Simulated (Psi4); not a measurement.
Psi4 was given this input:
```
memory 2 GB

molecule {
-1 1
  C     0.31713830    0.54782505   -0.19540831
  C    -0.03599745   -0.70869134    0.06198081
  O     0.81236598    1.62949696    0.08359265
  O    -1.13968581   -1.34581562    0.02327185
  H     0.93171368   -1.30425298   -0.05435090
}

set basis 6-31g**
set scf_type pk
set puream true
set d_convergence 1e-8
set dft_radial_points 99
set dft_spherical_points 590

energy('bhhlyp')
print_variables()
```

**Question.** What nuclear repulsion energy does BHHLYP/6-31G** run with Psi4 give?

**Answer.** 93.2290 Eh

**Question.** Estimate the number of basis functions that BHHLYP/6-31G** returns for this input.

**Answer.** 61

**Question.** Estimate the total energy that BHHLYP/6-31G** returns for this input.

**Answer.** -227.0588 Eh

A gas-phase anion may not be bound at this level; its values then depend on the basis.
